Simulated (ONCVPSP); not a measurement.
Building the ONCV potential for palladium (PBE, scalar-relativistic).

ONCVPSP 4.0.1 input, shortened (lines: element, Z, core and valence counts, functional; n l f; lmax; l rc ep ncon nbas qcut; lloc lpopt rc5 dvloc0; l nproj debl; icmod fcfact rcfact), PBE, scalar-relativistic:

```
  Pd 46.00    7    2        4      upf
    1    0    2.00
    2    0    2.00
    2    1    6.00
    3    0    2.00
    3    1    6.00
    3    2   10.00
    4    0    2.00
    4    1    6.00
    4    2   10.00
    2
    0    1.75    0.22    4    8    3.20
    1    1.70    0.00    4    8    7.00
    2    1.55    0.00    4    9    8.80
    4    5    1.20   -1.00
    0    2    0.50
    1    2    0.70
    2    2    3.20
    2    0.35    0.85
```

All-electron outer shells of the reference configuration (PBE, scalar-relativistic, ld1.x):

```
shell  level (eV)  outermost node (bohr)  outermost maximum (bohr)
   4p      -51.20                   0.46                      0.91
   4d       -4.05                   0.45                      1.10
```

Problem. Does this generation succeed?

Solution. No. ONCVPSP 4.0.1 stopped with "optimize: ERROR ps0norm > uunorm, code will stop": the continuity conditions at rc already need more norm inside rc than the all-electron wave has, so norm conservation cannot be met. It happened in the s channel.

Run time: the ONCVPSP run behind this lasted 0.45 s of wall time on one thread (processor not recorded).
